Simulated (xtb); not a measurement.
The aim was a calculation of Cl4OW, charge -1, doublet, at a GFN2-xTB geometry (such geometries of metal compounds can be far from the true shape) (the multiplicity is a formal guess) with GFN2-xTB with ALPB(water) (xtb).

The xtb input:
```
$ xtb mol.xyz --gfn 2 --chrg -1 --uhf 1 --alpb water --iterations 3 --json

# file mol.xyz
6

W      0.21562861    -0.06627311    -0.11796437
O      1.64082851    -0.50430608    -0.89765128
Cl     0.44570731    -0.51632244     2.16823986
Cl    -1.28055533     0.77291167    -1.71151791
Cl    -1.23781626    -1.89865845    -0.08016462
Cl     0.36189104     2.16787270     0.55935875
```

The log (banner, timings and long lists left out):

```
          :  Broyden damping             0.4000000          :
          :  net charge                         -1          :
          :  unpaired electrons                  1          :
          ...................................................
ERROR STOP

Error termination. Backtrace:

 iter      E             dE          RMSdq      gap      omega  full diag
   1    -20.9197218 -0.209197E+02  0.214E+01    2.66       0.0  T
   2    -20.1446266  0.775095E+00  0.286E+01    1.11       1.0  T
   3    -24.0488062 -0.390418E+01  0.150E+01    1.28       1.0  T

   *** convergence criteria cannot be satisfied within 3 iterations ***

         #    Occupation            Energy/Eh            Energy/eV
      -------------------------------------------------------------
         1        2.0000           -1.0627191             -28.9181
       ...           ...                  ...                  ...
        15        2.0000           -0.4124989             -11.2247
        16        2.0000           -0.4120723             -11.2131
        17        2.0000           -0.4033181             -10.9748
        18        2.0000           -0.4012257             -10.9179
        19        2.0000           -0.4010191             -10.9123
        20        2.0000           -0.3978936             -10.8272
        21        1.0000           -0.2440347              -6.6405 (HOMO)
        22                         -0.1970185              -5.3611 (LUMO)
        23                         -0.1959363              -5.3317
        24                         -0.1560275              -4.2457
        25                         -0.1135670              -3.0903
        26                          0.0367858               1.0010
       ...                                ...                  ...
        49                          1.3434295              36.5566
      -------------------------------------------------------------
                  HL-Gap            0.0470162 Eh            1.2794 eV
             Fermi-level           -0.2708109 Eh           -7.3691 eV

########################################################################
[ERROR] Program stopped due to fatal error
-3- Single point calculation terminated
-2- xtb_calculator_singlepoint: Electronic structure method terminated
-1- scf: Self consistent charge iterator did not converge
########################################################################

abnormal termination of xtb
```

### Question
Why isn't this the intended calculation, and what should change?

### Answer
--iterations 3 is too few SCF cycles. The run doesn't converge: `-1- scf: Self consistent charge iterator did not converge`. Mend: leave the default.
```diff
-$ xtb mol.xyz --gfn 2 --chrg -1 --uhf 1 --alpb water --iterations 3 --json
+$ xtb mol.xyz --gfn 2 --chrg -1 --uhf 1 --alpb water --json
```
The mended run converges to -25.28225 Eh.
